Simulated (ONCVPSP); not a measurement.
**Building the ONCV potential for Hf (Z = 72) (LDA (Perdew-Zunger), scalar-relativistic).**

ONCVPSP 4.0.1 was run on this input:

```
# ATOM AND REFERENCE CONFIGURATION
# atsym  z   nc   nv     iexc    psfile
  Hf 72.00   10    4        3      upf
#
#   n    l    f
    1    0    2.00
    2    0    2.00
    2    1    6.00
    3    0    2.00
    3    1    6.00
    3    2   10.00
    4    0    2.00
    4    1    6.00
    4    2   10.00
    4    3   14.00
    5    0    2.00
    5    1    6.00
    5    2    3.00
    6    0    1.00
#
# PSEUDOPOTENTIAL AND OPTIMIZATION
# lmax
    3
#
#   l,   rc,      ep,       ncon, nbas, qcut
    0    2.00    0.00    4    9    7.60
    1    1.65    0.00    4    8    8.10
    2    2.85    0.00    4    9    5.30
    3    2.90    0.25    5    9    4.20
#
# LOCAL POTENTIAL
# lloc, lpopt,  rc(5),   dvloc0
    4    5    1.40    0.00
#
# VANDERBILT-KLEINMAN-BYLANDER PROJECTORs
# l, nproj, debl
    0    2    1.00
    1    1    1.50
    2    2    0.40
    3    2    1.30
#
# MODEL CORE CHARGE
# icmod, fcfact, rcfact
    1    0.70    0.00
#
# LOG DERIVATIVE ANALYSIS
# epsh1, epsh2, depsh
   -4.00    5.00    0.02
#
# OUTPUT GRID
# rlmax, drl
    6.00    0.01
#
# TEST CONFIGURATIONS
# ncnf
    4
# nvcnf
#   n    l    f
    4
    5    0    2.00
    5    1    6.00
    5    2    2.00
    6    0    2.00
#
    4
    5    0    2.00
    5    1    6.00
    5    2    2.00
    6    0    1.00
#
    4
    5    0    2.00
    5    1    6.00
    5    2    2.00
    6    0    0.00
#
    4
    5    0    2.00
    5    1    6.00
    5    2    0.00
    6    0    0.00
#
```

Command:

```bash
oncvpsp.x < Hf.dat > Hf.out
```

Output (shortened: citation, most of the input echo, consistency checks and plot data are left out):

```
ONCVPSP  (Optimized Norm-Conservinng Vanderbilt PSeudopotential)
scalar-relativistic version 4.0.1

#   n    l    f        energy (Ha)
    1    0    2.00    -2.3971917E+03
    2    0    2.00    -4.0996492E+02
    2    1    6.00    -3.6010369E+02
    3    0    2.00    -9.3353016E+01
    3    1    6.00    -7.8459729E+01
    3    2   10.00    -6.0802228E+01
    4    0    2.00    -1.8742553E+01
    4    1    6.00    -1.3854075E+01
    4    2   10.00    -7.5369159E+00
    4    3   14.00    -5.7524245E-01
    5    0    2.00    -2.4170188E+00
    5    1    6.00    -1.2645659E+00
    5    2    3.00    -7.9228363E-02
    6    0    1.00    -1.8058530E-01

Reference configufation results
  iterations    32
  all-electron total energy (Ha)   -1.50691105D+04

Begin loop to  construct optimized pseudo wave functions
and semi-local pseudopoentials for all angular momenta

Calculating optimized projector #   1

 for l=   0

    Fraction of norm inside rc  0.973723
    Optimizing pswf for qcut=   7.60 a_B^-1,  ecut=  28.85 Ha
    Residual kinetic energy error=  1.33D-08 Ha

    Energy error per electron        Cutoff
         Ha          eV             Ha
         0.01000     0.27211       11.96
         0.00100     0.02721       16.48
         0.00010     0.00272       19.97
         0.00001     0.00027       22.80

Calculating optimized projector #   2

 for l=   0

    Fraction of norm inside rc  0.081034
    Optimizing pswf for qcut=   7.60 a_B^-1,  ecut=  28.85 Ha
    Residual kinetic energy error=  2.57D-08 Ha

    Energy error per electron        Cutoff
         Ha          eV             Ha
         0.01000     0.27211        8.41
         0.00100     0.02721       14.93
         0.00010     0.00272       19.13
         0.00001     0.00027       22.57

Calculating optimized projector #   1

 for l=   1

    Fraction of norm inside rc  0.770957
    Optimizing pswf for qcut=   8.11 a_B^-1,  ecut=  32.90 Ha
    Residual kinetic energy error=  2.26D-06 Ha

    Energy error per electron        Cutoff
         Ha          eV             Ha
         0.01000     0.27211       15.45
         0.00100     0.02721       22.44
         0.00010     0.00272       27.00
         0.00001     0.00027       30.52

   Wellstate for l =  2  n =  6
     eigenvalue =   0.3208
     asymptotic potential =   0.8208
     half-point radius =  6.3928

Calculating optimized projector #   1

 for l=   2

    Fraction of norm inside rc  0.646705
    Optimizing pswf for qcut=   5.29 a_B^-1,  ecut=  14.01 Ha
    Residual kinetic energy error=  5.18D-07 Ha

    Energy error per electron        Cutoff
         Ha          eV             Ha
         0.01000     0.27211        6.96
         0.00100     0.02721        9.20
         0.00010     0.00272       10.93
         0.00001     0.00027       12.43

Calculating optimized projector #   2

 for l=   2

    Fraction of norm inside rc  0.194834
    Optimizing pswf for qcut=   5.29 a_B^-1,  ecut=  14.01 Ha
    Residual kinetic energy error=  8.44D-07 Ha

    Energy error per electron        Cutoff
         Ha          eV             Ha
         0.01000     0.27211        6.87
         0.00100     0.02721        9.28
         0.00010     0.00272       11.11
         0.00001     0.00027       12.77

   Wellstate for l =  3  n =  5
     eigenvalue =   0.2500
     asymptotic potential =   0.7500
     half-point radius =  9.0193

   Wellstate for l =  3  n =  7
     eigenvalue =   1.5500
     asymptotic potential =   2.0500
     half-point radius =  6.1722

Calculating optimized projector #   1

 for l=   3

    Fraction of norm inside rc  0.033910
    Optimizing pswf for qcut=   4.21 a_B^-1,  ecut=   8.84 Ha
    Residual kinetic energy error=  1.77D-05 Ha

    Energy error per electron        Cutoff
         Ha          eV             Ha
         0.01000     0.27211        1.10
         0.00100     0.02721        3.55
         0.00010     0.00272        6.76
         0.00001     0.00027       11.87

Calculating optimized projector #   2

 for l=   3

    Fraction of norm inside rc  0.233720
    Optimizing pswf for qcut=   4.21 a_B^-1,  ecut=   8.84 Ha
    Residual kinetic energy error=  1.53D-02 Ha

    Energy error per electron        Cutoff
         Ha          eV             Ha
         0.01000     0.27211        9.87
         0.00100     0.02721       41.83
         0.00010     0.00272       49.29
         0.00001     0.00027       53.58

Construct Vanderbilt / Kleinmman-Bylander projectors

B matrix Hermiticity error, ll=   0
   1   2    2.4590E-04

  Orthonormal projector coefficients  8.9102E+00  1.3569E+00

B matrix Hermiticity error, ll=   2
   1   2    2.4078E-05

  Orthonormal projector coefficients  3.1855E+00 -5.0708E-01

B matrix Hermiticity error, ll=   3
   1   2   -1.7146E-05

  Orthonormal projector coefficients  9.1362E+00  7.1294E-01

Model core correction analysis
  based on d2Exc/dn_idn_j

d2excae - all-electron derivatives

   -2.458912D-02   -2.169080D-02   -7.561160D-03   -1.714545D-03
   -2.169133D-02   -2.193984D-02   -1.053229D-02   -2.931945D-03
   -7.561180D-03   -1.053181D-02   -1.109568D-02   -6.587840D-03
   -1.714528D-03   -2.931806D-03   -6.587710D-03   -6.035433D-03

d2excps - pseudofunction derivatives with no core correction

   -4.832350D-02   -3.443218D-02   -9.474582D-03   -3.433723D-03
   -3.443400D-02   -3.200753D-02   -1.289913D-02   -3.780551D-03
   -9.475060D-03   -1.289929D-02   -1.261565D-02   -7.035014D-03
   -3.434203D-03   -3.780459D-03   -7.034898D-03   -6.370694D-03

rms 2nd derivative error    7.976938E-03

Polynomial model core charge

d2excps - pseudofunction derivatives with core correction

   -2.261141D-02   -2.059705D-02   -7.139612D-03   -1.667655D-03
   -2.059744D-02   -2.217050D-02   -1.062874D-02   -2.873643D-03
   -7.139593D-03   -1.062825D-02   -1.152997D-02   -6.644601D-03
   -1.667632D-03   -2.873501D-03   -6.644484D-03   -6.021317D-03

rms 2nd derivative error    6.584961E-04

Pseudoatom total energy  -49.899272

Diagnostic tests using Vanderbilt-Kleinman-Bylander pseudopotentials
  1 or more projectors used as specified by nproj input data

   l    rcore       rmatch      e in        delta e   norm test  slope test

   0   2.0072108   2.0681540  -2.4170188   0.0000022   1.0001899   1.0001759
   0   2.0072108   2.0681540  -0.1805853   0.0000017   1.0000269   1.0000213

   1   1.6575155   1.7078413  -1.2645659  -0.0000074   0.9999956   1.0000091

   2   2.8567606   2.9434980  -0.0792284  -0.0000003   1.0000396   1.0000391
   2   2.8567606   2.9434980   0.3207716  -0.0000003   1.0001140   1.0001140

   3   2.9084914   2.9967995   0.2500000   0.0000035   1.0000393   1.0000393
   3   2.9084914   2.9967995   1.5500000   0.0000007   1.0001134   1.0001134

 Testing for bound ghosts
   n   l    E NL Schr. Eq   E Basis Diag.   E Cutoff

   1   0       -2.417017       -2.417016     87.24
   2   0       -0.180584       -0.152870     87.24

   2   1       -1.264573       -1.264497     81.11

   3   2       -0.079229       -0.077870     54.28

 Testing for highly-localized positive-energy ghosts
       l    <radius>/rc     E Basis Diag.   E Cutoff

       0        0.843680        5.938419     87.24  WARNING - GHOST(+)

Test configuration 0

   n   l     f        eae           eps        diff
   1   0  2.0000-2397.19166020
   2   0  2.0000 -409.96492366
   2   1  6.0000 -360.10369355
   3   0  2.0000  -93.35301641
   3   1  6.0000  -78.45972920
   3   2 10.0000  -60.80222804
   4   0  2.0000  -18.74255264
   4   1  6.0000  -13.85407475
   4   2 10.0000   -7.53691590
   4   3 14.0000   -0.57524245
   5   0  2.0000   -2.41701876   -2.41701660    2.16D-06
   5   1  6.0000   -1.26456589   -1.26457324   -7.36D-06
   5   2  3.0000   -0.07922836   -0.07922866   -2.94D-07
   6   0  1.0000   -0.18058530   -0.18058364    1.66D-06

    Total energies and differences
      AE_ref= -1.50691105D+04  AE_tst= -1.50691105D+04  dif=  0.00D+00
      PS_ref= -4.98992716D+01  PS_tst= -4.98992716D+01  dif=  7.11D-15
      PSP excitation error= -7.11D-15

Test configuration 1

   n   l     f        eae           eps        diff
   1   0  2.0000-2397.23938568
   2   0  2.0000 -410.01544281
   2   1  6.0000 -360.15410855
   3   0  2.0000  -93.40273149
   3   1  6.0000  -78.50944846
   3   2 10.0000  -60.85222404
   4   0  2.0000  -18.79263522
   4   1  6.0000  -13.90431719
   4   2 10.0000   -7.58747398
   4   3 14.0000   -0.62592610
   5   0  2.0000   -2.46837851   -2.46695047    1.43D-03
   5   1  6.0000   -1.31229740   -1.31223584    6.16D-05
   5   2  2.0000   -0.10557078   -0.10560130   -3.05D-05
   6   0  2.0000   -0.19361617   -0.19364387   -2.77D-05

    Total energies and differences
      AE_ref= -1.50691105D+04  AE_tst= -1.50692056D+04  dif= -9.50D-02
      PS_ref= -4.98992716D+01  PS_tst= -4.99944315D+01  dif= -9.52D-02
      PSP excitation error=  1.29D-04

Test configuration 2

   n   l     f        eae           eps        diff
   1   0  2.0000-2397.49964400
   2   0  2.0000 -410.27414127
   2   1  6.0000 -360.41287900
   3   0  2.0000  -93.66132809
   3   1  6.0000  -78.76804885
   3   2 10.0000  -61.11074960
   4   0  2.0000  -19.05130062
   4   1  6.0000  -14.16298021
   4   2 10.0000   -7.84607719
   4   3 14.0000   -0.88440063
   5   0  2.0000   -2.72672249   -2.72738761   -6.65D-04
   5   1  6.0000   -1.57061067   -1.57153765   -9.27D-04
   5   2  2.0000   -0.34852962   -0.34877055   -2.41D-04
   6   0  1.0000   -0.41385571   -0.41403806   -1.82D-04

    Total energies and differences
      AE_ref= -1.50691105D+04  AE_tst= -1.50689043D+04  dif=  2.06D-01
      PS_ref= -4.98992716D+01  PS_tst= -4.96929712D+01  dif=  2.06D-01
      PSP excitation error= -5.60D-05

Test configuration 3

   n   l     f        eae           eps        diff
   1   0  2.0000-2397.80378109
   2   0  2.0000 -410.57608704
   2   1  6.0000 -360.71494005
   3   0  2.0000  -93.96269441
   3   1  6.0000  -79.06942509
   3   2 10.0000  -61.41208435
   4   0  2.0000  -19.35283103
   4   1  6.0000  -14.46454737
   4   2 10.0000   -8.14761246
   4   3 14.0000   -1.18563945
   5   0  2.0000   -3.02756267   -3.03212743   -4.56D-03
   5   1  6.0000   -1.87017389   -1.87325928   -3.09D-03
   5   2  2.0000   -0.62536326   -0.62631933   -9.56D-04

    Total energies and differences
      AE_ref= -1.50691105D+04  AE_tst= -1.50683713D+04  dif=  7.39D-01
      PS_ref= -4.98992716D+01  PS_tst= -4.91594102D+01  dif=  7.40D-01
      PSP excitation error= -6.60D-04

Test configuration 4

psatom: WARNING lschvkbb convergence error n,l,iter=   3   2   3
ea(ii),et,emin,emax -7.922866E-02 -8.715152E-02 -8.715152E-02 -8.715152E-02
run_config: WARNING for fully non-local PS atom, stg. 1
 WARNING no output for configuration 5
```

The run took about 16 s on one core of a shared server CPU.
